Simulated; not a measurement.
Input (CCSD(T)/cc-pVTZ):

Input:
```yaml
crystal:
  periodic: [false, false, false]
  atoms:
    - {symbol: Si, position_ang: [-0.00000000, -0.00000000, -1.08888770]}
    - {symbol: S, position_ang: [0.00000000, 0.00000000, 0.95277674]}
basis:
  gaussian:
    orbitals: cc-pVTZ
total_charge: -1
magnetization: {spin_polarized: true, initial_magnetization: 1}
correlation: {method: ccsd_t, electrons: outside_noble_gas}
```

End of the output:

```
mean field evaluation 96: about -18680.7954 eV, gradient 4.3e-4 eV
mean field evaluation 128: about -18678.9320 eV, gradient 4.7e0 eV
mean field evaluation 160: about -18676.9073 eV, gradient 1.3e-1 eV
mean field evaluation 192: about -18676.6679 eV, gradient 1.3e1 eV
mean field evaluation 224: about -18677.0496 eV, gradient 1.4e-3 eV
mean field evaluation 256: about -18676.3520 eV, gradient 8.0e-2 eV
mean field evaluation 288: about -18677.7044 eV, gradient 8.6e-2 eV
mean field evaluation 320: about -18674.8512 eV, gradient 1.6e1 eV
mean field evaluation 352: about -18678.3509 eV, gradient 5.2e-1 eV
mean field evaluation 384: about -18677.9402 eV, gradient 5.3e0 eV
mean field evaluation 416: about -18676.9156 eV, gradient 8.1e-1 eV
mean field -18680.79538370 eV, -686.5065680532 hartree, gradient 8.6e-6 eV, S^2 0.774491; 9 other end points of the search recorded, 0 dependent functions left out
determinant -18680.79538370 eV, -686.5065680532 hartree, with singles and doubles -18688.64795823 eV, -686.7951448442 hartree
determinant -18678.39170636 eV, -686.4182345399 hartree, with singles and doubles -18685.39844246 eV, -686.6757273424 hartree
determinant -18677.80442962 eV, -686.3966525180 hartree, with singles and doubles -18685.40534259 eV, -686.6759809176 hartree
determinant -18677.70488710 eV, -686.3929943978 hartree, with singles and doubles -18685.26624067 eV, -686.6708690161 hartree
10 core orbitals not correlated
reference -18680.79538370 eV, -686.5065680532 hartree; 6, 5 occupied and 52, 53 virtual orbitals, 406 factors
second order -7.14865890 eV of doubles, -0.00000000 eV of singles
coupled cluster: 0.16 GiB planned
cycle   1  -7.85249586 eV  change    7.9e-5 eV  update   1.1e-3
cycle   2  -7.85294490 eV  change   -4.5e-4 eV  update   7.1e-4
cycle   3  -7.85252681 eV  change    4.2e-4 eV  update   3.4e-4
cycle   4  -7.85258190 eV  change   -5.5e-5 eV  update   1.3e-4
cycle   5  -7.85272995 eV  change   -1.5e-4 eV  update   6.1e-5
cycle   6  -7.85278994 eV  change   -6.0e-5 eV  update   3.0e-5
cycle   7  -7.85275372 eV  change    3.6e-5 eV  update   1.4e-5
cycle   8  -7.85274857 eV  change    5.2e-6 eV  update   3.7e-6
perturbative correction -0.45818425 eV, -0.0168379608 hartree
Total energy: -18689.10631652 eV, -686.8119892010 hartree
```
